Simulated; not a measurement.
`BCSBO` + `OC(F)=[Se]` → `BCOC(F)=[Se]` + `OBS`  (substitution at a C–S bond)

Program: an electronic-structure code. Geometries: PBE0-D4/def2-TZVP. ΔE: electronic, gas phase. CBS: MP2 limit from def2 TZ/QZ plus the TZ coupled-cluster correction, frozen cores. Functionals use def2-TZVPP. B3LYP here is the variant with VWN-RPA as its local correlation; programs differ in this. For Se outer-core shells are correlated without core-valence functions, which leaves a few kJ/mol of doubt a bond. Scalar relativity is left out up to krypton. One conformer a species, not always the lowest. Close contacts that the SMILES don't draw, and that count in the energies: S···B 2.14 Å in `BCSBO`.

```
             level  ΔE (eV)
            PBE-D4     0.69
           PBE0-D4     0.64
            B2PLYP     0.46
              PBE0     0.61
             B3LYP     0.39
     HF/def2-QZVPP     0.07
SCS-MP2/def2-QZVPP     0.51
      HF/CBS(def2)     0.07
```

(1) What does CCSD(T)/CBS give? (An estimate is asked.)

Largest T1 diagnostic among the species: 0.016.

Results:

(1) The calculation gave: +0.54 eV. The listed levels differ from it by 0.15, 0.10, -0.08, 0.07, -0.15, -0.47, -0.03, -0.47 eV.

The D4 term adds +0.05 eV with B3LYP and +0.03 eV with PBE0; it sums over pairs of atoms, weighted by their polarisabilities, and B3LYP, whose exchange is more repulsive, gets the larger term. From PBE to PBE0 (25 % exact exchange), in def2-TZVPP and without D4, ΔE moves by −0.05 eV. In def2-TZVPP, CCSD(T) changes the Hartree–Fock value by +0.46 eV (the triples alone add +0.08 eV) and MP2 changes it by +0.56 eV.

CCSD(T)/CBS has its own doubt, a few kJ/mol and more with outer-core shells, so smaller differences from it don't rank the levels.

Wall times of runs on species here (5 to 11 atoms): PBE-D4/def2-TZVPP single point (4 runs), 0.85 to 3.7 s each; MP2/def2-QZVPP single point (4 runs), 4.2 to 38 s each; PBE0-D4/def2-TZVP relaxation (4 runs), 6 s to 1.9 min each; CCSD(T)/def2-TZVPP single point (4 runs), 6 s to 7.7 min each. They ran on 2 to 4 threads of Arm Neoverse V1 or Arm Neoverse V2 (where recorded). Some hosts were shared with other jobs. The program was a development build.
